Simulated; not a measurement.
Total energies of Zr(C5H4NH2)Cl3 (C5H6Cl3NZr) from the program at PBE0-D4/def2-TZVP, gas phase (1 Eh = 27.2114 eV = 2625.5 kJ/mol). The reference geometry is relaxed at PBE-D4/def2-SVP.

| atom | x (Å) | y (Å) | z (Å) |
| --- | --- | --- | --- |
| Zr1 | 0.9902 | 0.3815 | 1.0383 |
| C2 | -0.4814 | -0.7826 | -0.6682 |
| N3 | -0.3311 | -2.1337 | -0.8959 |
| C4 | -1.3255 | -0.1749 | 0.3204 |
| C5 | -1.1848 | 1.2466 | 0.2180 |
| C6 | -0.2297 | 1.5236 | -0.7944 |
| C7 | 0.2289 | 0.2757 | -1.3272 |
| H8 | 0.5272 | -2.4276 | -1.3631 |
| H9 | -0.6172 | -2.7607 | -0.1433 |
| H10 | -1.9789 | -0.7114 | 1.0182 |
| H11 | -1.7026 | 1.9880 | 0.8387 |
| H12 | 0.1227 | 2.5174 | -1.0964 |
| H13 | 0.9780 | 0.1461 | -2.1168 |
| Cl14 | 1.4575 | 2.4657 | 2.0687 |
| Cl15 | 3.0424 | -0.3974 | 0.1096 |
| Cl16 | 0.5044 | -1.1562 | 2.7935 |

```csv
state,geometry,energy (Eh)
charge 0 singlet,reference,-1676.23398
charge 1 doublet,reference,-1675.92293
charge 1 doublet,relaxed at PBE-D4/def2-SVP,-1675.93845
free Zr atom (triplet),–,-46.88229
free C atom (triplet),–,-37.80537
free N atom (quartet),–,-54.54382
free H atom (doublet),–,-0.50104
free Cl atom (doublet),–,-459.99739
```

In the def2 sets Zr takes a core potential; there is no spin–orbit coupling.

Task: Work out the vertical ionisation energy to the doublet.

Result: E(charge 1 doublet) − E(charge 0 singlet) = -1675.92293 − (-1676.23398) = 0.31105 Eh = 8.46 eV. For comparison, −ε of the highest occupied level is 6.82 eV at this level, 1.64 eV less.

Task: How much does the charge 1 doublet relax, and what is the adiabatic ionisation energy?

Result: Relaxation: -1675.92293 − (-1675.93845) = 0.01552 Eh = 0.42 eV. Adiabatic ionisation energy: 0.29553 Eh = 8.04 eV, without zero-point energy. 

Task: What is the binding energy per atom against free atoms?

Result: Atoms: 1 × (-46.88229) + 5 × (-37.80537) + 1 × (-54.54382) + 6 × (-0.50104) + 3 × (-459.99739) = -1673.45137 Eh. Binding: -1673.45137 − (-1676.23398) = 2.78261 Eh = 75.72 eV, or 4.73 eV for each of 16 atoms (no zero-point energy, no counterpoise term).

Cost: 3 timed runs behind this (PBE0-D4/def2-TZVP single point; inputs of 16 atoms) needed 2.4 to 8.5 s of wall time each, on one NVIDIA H100 GPU, with 2 threads of AMD EPYC 7R13. Launch command: `dft run in.yaml --threads 2 --pin off --events-out ev --progress --plain --max-ram 22528MiB --backend cuda --devices 0, --max-vram 18GiB`. The hosts and some GPUs were shared with other jobs. The program was a development build.
